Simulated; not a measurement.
Reactions of `CB(Cl)CBr`.

Isolated molecules relaxed with PBE0-D4/def2-TZVP; ΔE leaves out vibrations. CBS: MP2 limit from def2 TZ/QZ plus the TZ coupled-cluster correction, frozen cores. This one scheme is used for every species. Double bonds are as drawn, so ΔE can hold a change between cis and trans. For Br outer-core shells are correlated without core-valence functions, which leaves a few kJ/mol of doubt a bond. Scalar relativity is left out up to krypton. One conformer a species, not always the lowest. Close contacts that the SMILES don't draw, and that count in the energies: Br···B 2.47 Å in `CBCBr`; Cl···B 2.08 Å in `BC(C)(F)Cl`.

(1) Order these by ΔE at CCSD(T)/CBS, lowest first. (Best estimate.)
A. `CB(Cl)CBr` + `O/C=C\Cl` → `CB(Cl)Cl` + `O/C=C\CBr`
B. `CB(Cl)CBr` + CH₃NH₂ → `CNB(C)Cl` + `CBr`
C. `CB(Cl)CBr` + `N=C[SiH3]` → `N=C[SiH2]CBr` + `CBCl`
D. `CB(Cl)CBr` + `CC(=O)O` → `CB(Cl)OC(C)=O` + `CBr`
E. `CB(Cl)CBr` + NH₃ → `CB(Cl)CN` + HBr
F. `CB(Cl)CBr` + `BC(C)F` → `CBCBr` + `BC(C)(F)Cl`
G. `CB(Cl)CBr` + `[CH3][AlH2]` → `CBCl` + `[AlH2][CH2]CBr`
H. `CB(Cl)CBr` + H–F → `FCBr` + `CBCl`

Largest T1 diagnostic: 0.015, for `CC(=O)O`.

Answers

(1) B (-30.8 kcal/mol), A (-23.6 kcal/mol), D (-21.3 kcal/mol), C (+3.0 kcal/mol), E (+8.1 kcal/mol), G (+12.9 kcal/mol), H (+25.9 kcal/mol), F (+29.5 kcal/mol).

Wall times of runs on species here (2 to 13 atoms): PBE0-D4/def2-TZVP relaxation (22 runs), 0.76 to 60 s each on 2 to 4 threads, plus one NVIDIA H100 GPU for one of the runs; PBE0-D4/def2-TZVP vibrational analysis (16 runs), 1.2 s to 3.4 min each on 2 to 4 threads. They ran on various AMD EPYC and Arm Neoverse processors (where recorded). Some hosts and some GPUs were shared, so the times are rough. The program was a development build.
